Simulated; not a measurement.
Cm I, 96 electrons, occupied as [Rn] 5f7 6d1 7p2 (not the ground configuration). All-electron calculation, Dirac Kohn-Sham, XLYP, spin-unpolarised, spherical densities, point nucleus; open shells are shared between the two j in proportion to 2j + 1. Program: a radial shooting solver on a logarithmic mesh with Libxc functionals.

Unscreened Slater integrals over Kohn-Sham orbitals (cm^-1). Large and small components are both included. Empty in this configuration: 7s1/2.

integral          value
F0(7p3/2,7p3/2)   35441
F2(7p3/2,7p3/2)   19040
F0(7p3/2,7p1/2)   38309
G2(7p3/2,7p1/2)   19253
F0(7p3/2,6d5/2)   42880
F2(7p3/2,6d5/2)   15793
G1(7p3/2,6d5/2)   10968
G3(7p3/2,6d5/2)  7756.1
F0(7p3/2,6d3/2)   43326
F2(7p3/2,6d3/2)   14994
G1(7p3/2,6d3/2)  9162.1
G3(7p3/2,6d3/2)  6699.2
F0(7p3/2,7s1/2)   41488
G1(7p3/2,7s1/2)   19621
F0(7p1/2,7p1/2)   42298
F0(7p1/2,6d5/2)   49462
G3(7p1/2,6d5/2)   12624
F0(7p1/2,6d3/2)   50178
G1(7p1/2,6d3/2)   16753
F0(7p1/2,7s1/2)   47109
G1(7p1/2,7s1/2)   29482
F0(6d5/2,6d5/2)   67157
F2(6d5/2,6d5/2)   34323
F4(6d5/2,6d5/2)   22379
F0(6d5/2,6d3/2)   69321
F2(6d5/2,6d3/2)   35425
G2(6d5/2,6d3/2)   35329
G4(6d5/2,6d3/2)   23076
F0(6d5/2,7s1/2)   59230
G2(6d5/2,7s1/2)   24454
F0(6d3/2,6d3/2)   71719
F2(6d3/2,6d3/2)   36837
F0(6d3/2,7s1/2)   60536
G2(6d3/2,7s1/2)   23072
F0(7s1/2,7s1/2)   54658

The calculation behind this needed 0.3 s (wall time) on one thread (processor not recorded).
